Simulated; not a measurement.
Reactions of `NC(O)(F)[SiH2]O`.

Isolated molecules relaxed with PBE0-D4/def2-TZVP; ΔE leaves out vibrations. CCSD(T)/CBS adds triple-zeta CCSD(T) − MP2 to the extrapolated MP2 energy (def2 sets, frozen cores). This one scheme is used for every species, atoms too. Open shells (•) are unrestricted, without spin–orbit coupling. Spin–orbit coupling would lower the free atoms: a little for C, F, O, Si. Each species was taken in one conformer, which may not be the lowest.

| reaction | CCSD/CBS(def2) (kcal/mol) | CCSD(T)/CBS(def2) (kcal/mol) |
| --- | --- | --- |
| `NC(O)(F)[SiH2]O` → C• + F• + 6 H• + N• + 2 O• + Si• | 1033.9 | 1052.5 |
| `NC(O)(F)[SiH2]O` + H₂ → `NC(F)[SiH2]O` + H₂O | -16.5 | -15.3 |
| `NC(O)(F)[SiH2]O` + CH₃OH → `COC(N)(O)F` + `O[SiH3]` | -4.5 | -4.2 |
| `NC(O)(F)[SiH2]O` + H–F → `O[SiH2]C(O)(F)F` + NH₃ | -0.6 | -0.2 |
| `NC(O)(F)[SiH2]O` → `NC(O)(O)F` + `[SiH2]` | 73.8 | 75.0 |

Largest T1 diagnostic: 0.014, for `[SiH2]`.

Wall times of runs on species here: PBE0-D4/def2-TZVP vibrational analysis (9 runs), 0.15 s to 2.2 min each. They ran on 2 to 4 threads of various AMD EPYC and Arm Neoverse processors (where recorded). Some shared hosts; development build.
